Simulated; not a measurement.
A set of 12 reactions (ligand exchange), with CCSD(T)/CBS values in kJ/mol:

```tsv
reaction	ΔE
`B[SiH](N)[SiH2]F` + `CC(=O)O` → `CC(=O)O[SiH2]F` + `B[SiH2]N`	-104.9
`CSC[SiH2]O` + `[NH2][GeH2][OH]` → `O[SiH2][NH][GeH2][OH]` + `CSC`	-84.0
`CC(F)[SiH2]F` + `[AlH2][SH]` → `F[SiH2][S][AlH2]` + `CCF`	-94.9
`NC[SiH](N)F` + `N[SiH](O)F` → `N[Si@@H](F)O[Si@@H](N)F` + CH₃NH₂	-134.3
`OB[SiH]1C[SiH2]1` + `OCO` → `OBOCO` + `C1[SiH2][SiH2]1`	-134.3
`CO[SiH2][AlH2]` + H–F → `CO[SiH2]F` + `[AlH3]`	-158.3
`[AlH2][SiH2]S` + `[AlH2][SH]` → `[AlH2][S][AlH2]` + `[SiH3]S`	-122.5
`[AlH2][NH][SiH2][SiH3]` + HCl → `[SiH3][SiH2]Cl` + `[NH2][AlH2]`	-42.8
`F[SiH2]CC[SiH3]` + `[OH][Ga]([F])[F]` → `[F][Ga]([F])[O][SiH3]` + `CC[SiH2]F`	-109.2
`C[O][AlH][Br]` + HCl → `C[O][AlH][Cl]` + HBr	1.1
`CC(O)[SeH]` + PH₃ → `P[SeH]` + `CCO`	-57.5
`[SiH3][O][In]([SH])[O][SiH3]` + `NC(O)(O)F` → `NC(O)(F)O[SiH3]` + `[OH][In]([SH])[O][SiH3]`	20.1
```

Computed with an electronic-structure code on PBE0-D4/def2-TZVP structures; ΔE is electronic, products minus reactants. CCSD(T)/CBS is the MP2 limit (def2-TZVPP, def2-QZVPP) plus CCSD(T) − MP2 in def2-TZVPP, frozen cores. This one scheme is used for every species. Functionals use def2-TZVPP. B3LYP here is the variant with VWN-RPA as its local correlation; programs differ in this. Elements past krypton have def2 core potentials. For Br, Ga, Ge, In, Se outer-core shells are correlated without core-valence functions, which leaves a few kJ/mol of doubt a bond. Scalar relativity is left out up to krypton. Each species was taken in one conformer, which may not be the lowest.

(1) Give the mean, mean absolute and largest difference (level minus CCSD(T)/CBS, kJ/mol) for: PBE-D4, r2SCAN-D4, B3LYP-D4, B2PLYP, PBE, r2SCAN, PBE0, HF/def2-TZVPP, MP2/def2-TZVPP, CCSD/def2-TZVPP, CCSD(T)/def2-TZVPP, HF/CBS(def2), MP2/CBS(def2), CCSD/CBS(def2). (Best estimate.)

The largest T1 diagnostic in the set is 0.016, for `[OH][In]([SH])[O][SiH3]` (customary mark 0.02).

CCSD(T)/CBS is a level of theory with its own doubt, and the functionals carry their triple-zeta basis error, so these figures describe this set and don't rank the functionals.

Answers

(1) The program gave:
```
             level   mean  mean absolute  largest
            PBE-D4    9.7           12.0     31.7
         r2SCAN-D4    0.3            2.7     10.2
          B3LYP-D4    0.0            3.0      8.9
            B2PLYP   -3.2            3.5    -10.3
               PBE    8.3           11.9     30.7
            r2SCAN   -0.1            2.8      9.9
              PBE0    4.4            7.3     20.7
     HF/def2-TZVPP  -13.6           15.1    -30.8
    MP2/def2-TZVPP   -2.6            3.8     -8.7
   CCSD/def2-TZVPP   -1.0            3.5     -5.5
CCSD(T)/def2-TZVPP    0.7            2.1      5.1
      HF/CBS(def2)  -14.7           16.3    -33.9
     MP2/CBS(def2)   -3.3            3.5    -11.0
    CCSD/CBS(def2)   -1.7            2.0     -4.1
```

Wall times of runs on species here (2 to 14 atoms): PBE-D4/def2-TZVPP single point (46 runs), 0.2 to 12 s each on 2 to 4 threads, plus one NVIDIA H100 GPU for 2 of the runs; r2SCAN-D4/def2-TZVPP single point (46 runs), 0.5 to 20 s each on 2 to 4 threads, plus one NVIDIA H100 GPU for 2 of the runs; MP2/def2-QZVPP single point (36 runs), 4.8 to 43 s each on 2 to 4 threads, plus one NVIDIA H100 GPU for 3 of the runs; PBE0-D4/def2-TZVP vibrational analysis (35 runs), 1.2 s to 4.9 min each on 2 to 4 threads, plus one NVIDIA H100 GPU for one of the runs. They ran on various AMD EPYC, Arm Neoverse and Intel Xeon processors (where recorded). Some hosts and some GPUs were shared, so the times are rough. The program was a development build.
